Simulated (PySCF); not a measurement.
A side-by-side comparison of computed properties.

First species: C11H12.
SMILES: `C#CC#C[C@@H]1C[C@@H]2CC[C@H]1C2`

Second species: C4H6F3O2P.
Numbering: `[CH2:1]=[CH:2][CH2:3][P@@:4](=[O:5])([OH:6])[C:7]([F:8])([F:9])[F:10]` (hydrogens: H11, H12 on C1; H13 on C2; H14, H15 on C3; H16 on O6)

Levels: PBE0/pcSseg-1 for HOMO energy, LUMO energy and HOMO–LUMO gap. Geometries: GFN2-xTB. Each structure is a single optimised conformer of the isolated species, non-relativistic unless stated; the electronic structure was computed with PySCF and density fitting.

The conformers computed, where there is a choice (atom-mapped SMILES and torsion angles):
- `[CH2:1]=[CH:2][CH2:3][P@@:4](=[O:5])([OH:6])[C:7]([F:8])([F:9])[F:10]`: C1–C2–C3–P4 112°, C2–C3–P4–O5 63°, C3–P4–C7–F8 -163°, H–O6–P4–C3 -148°

The conformers of `C#CC#C[C@@H]1C[C@@H]2CC[C@H]1C2` aren't listed.

Values for the first species:

| Item | Value |
| --- | --- |
| HOMO energy | -7.05 eV |
| LUMO energy | -0.41 eV |
| HOMO–LUMO gap | 6.64 eV |

(1) Estimate the same properties for the second species, and the change in each.

Answers

(1) 
| property | first | second | second less first |
| --- | --- | --- | --- |
| HOMO energy | -7.05 eV | -7.93 eV | -0.88 eV |
| LUMO energy | -0.41 eV | -0.42 eV | -0.01 eV |
| HOMO–LUMO gap | 6.64 eV | 7.51 eV | +0.87 eV |

Timing: of two timed runs behind this (PBE0/pcSseg-1 NMR shielding; inputs of 16 to 23 atoms), the shorter needed 43 s of wall time and the longer 55 s, on one thread of Arm Neoverse V1 or Arm Neoverse V2. The hosts were shared with other jobs.
